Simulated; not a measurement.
Problem. Excited configurations of Fm I: one electron is placed in a higher orbital outside [Rn] 5f12 7s1. The ground configuration is [Rn] 5f12 7s2. Method: scalar-relativistic Kohn-Sham, PBEsol, spin-polarised, spherical densities, finite nucleus; open shells are filled with parallel spins first (spin-orbit coupling, left out, can overturn this in heavy ions); Fermi nuclear charge, rms radius 5.89 fm (estimated from 0.836 A^(1/3) + 0.57 fm); computed with a radial shooting solver on a logarithmic mesh with Libxc functionals. Excitation = E - E(ground); binding = E(ion) - E, where the ion is the core of charge +1; n* = 1/sqrt(2 binding) in atomic units, and the quantum defect is n - n*.

outer orbital  excitation (eV)  binding (eV)     n*  quantum defect  eigenvalue (eV)  <r> (bohr)
6d                       2.891         3.566  1.953           4.047           -0.949       4.039
6f                       5.500         0.956  3.773           2.227           -0.462       16.62
7p                       2.852         3.605  1.943           5.057           -1.893       5.558
7f                       5.787         0.669  4.510           2.490           -0.390       28.17

Estimate the row for 7d.

Solution. excitation (eV) 4.978; binding (eV) 1.478; n* 3.034; quantum defect 3.966; eigenvalue (eV) -0.769; <r> (bohr) 11.89. The Delta-SCF ionisation energy is 6.456 eV (NIST Atomic Spectra Database: 6.5 eV, semi-empirical). Self-interaction in the functional shifts the binding energies and quantum defects, so they are the method's values and not measured ones. Open shells are spherical and high-spin; term and fine-structure splittings are not resolved. Spin-orbit splitting is averaged out at the scalar-relativistic level.

Timing: 7 timed runs behind this took 0.47 to 0.72 s of wall time each (median 0.5 s), on one thread (processor not recorded).
